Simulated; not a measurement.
Pu47+, configuration [Kr] 4d10 4f1. Method: scalar-relativistic Kohn-Sham, exchange-only LDA, spin-polarised, spherical densities, point nucleus; open shells are filled with parallel spins first (spin-orbit coupling, left out, can overturn this in heavy ions); computed with a radial shooting solver on a logarithmic mesh with Libxc functionals.

Radial electron density D(r) = 4 pi r^2 rho(r):

```
   r/bohr * D(r) (the largest magnitude, 186, reaches the edge; | marks zero)
 0.001773 |              *
 0.002236 |                  *
 0.002842 |                       *
 0.003613 |                            *
 0.004593 |                                 *
 0.005839 |                                     *
 0.007423 |                                       *
 0.009437 |                                       *
    0.012 |                                     *
  0.01525 |                                   *
  0.01939 |                                   *
  0.02445 |                                        *
  0.03108 |                                                 *
  0.03951 |                                                      *
  0.05023 |                                                   *
  0.06386 |                                            *
  0.08118 |                                            *
   0.1032 |                                                  *
   0.1312 |                                              *
   0.1668 |                               *
    0.212 |                      *
   0.2695 |                         *
   0.3399 |                     *
   0.4321 |        *
   0.5493 | *
   0.6983 *
   0.8877 *
```

D(r) has 4 maxima, at r = 0.00817, 0.0411, 0.111, 0.283 bohr, and minima at 0.0167, 0.0732, 0.214 bohr, inside which lie 1.83, 10.95, 29.29 electrons.

Timing: the run behind this took 0.24 s of wall time on one thread (processor not recorded).
